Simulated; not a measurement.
Values are calculated unless marked as measured or tabulated.
Kinetic energies: the exact non-interacting value of the Kohn-Sham orbitals and orbital-free approximations, in hartree. Species: Tb4+ [Xe] 4f7; Cl2+ [Ne] 3s2 3p3; He [He]; O4+ [He] 2s2; Xe [Xe]. Code: a radial shooting solver on a logarithmic mesh with Libxc functionals. Model: non-relativistic Kohn-Sham, exchange-only B88, spin-polarised, spherical densities, point nucleus. Every spin shell is full or empty, so the densities are truly spherical. Functionals are evaluated on that one density, not self-consistently.

functional         Tb4+     Cl2+       He      O4+       Xe
exact           11224.0  458.212  2.86338  68.2473  7232.12
Thomas-Fermi      10666   425.33   2.5358   60.958   6856.9
von Weizsacker   4277.5   274.23   2.8634   60.972   2930.0
TF + vW           14944   699.56   5.3992   121.93   9786.9
TF + vW/9         11142   455.80   2.8540   67.733   7182.5
TF + vW/5         11522   480.17   3.1085   73.152   7442.9
LC94              11223   459.00   2.8453   67.756   7236.0
APBEK             11227   459.57   2.8437   67.776   7239.6
revAPBEK          11245   461.17   2.8690   68.303   7251.9
Perdew 92         11143   455.86   2.8546   67.746   7183.1
Thakkar           11141   457.94   2.8546   67.886   7187.9
Pearson           11121   451.35   2.7176   64.960   7166.5
LKT               13163   595.97   4.5415   102.77   8577.8
PG1               12740   569.64   4.3210   97.846   8287.5
DePristo-Kress    11201   458.57   2.8459   66.858   7223.6
Ernzerhof         11168   458.59   2.9452   69.065   7201.6

Timing: 5 timed runs behind this took 0.06 to 0.23 s of wall time each (median 0.11 s), on one thread (processor not recorded).
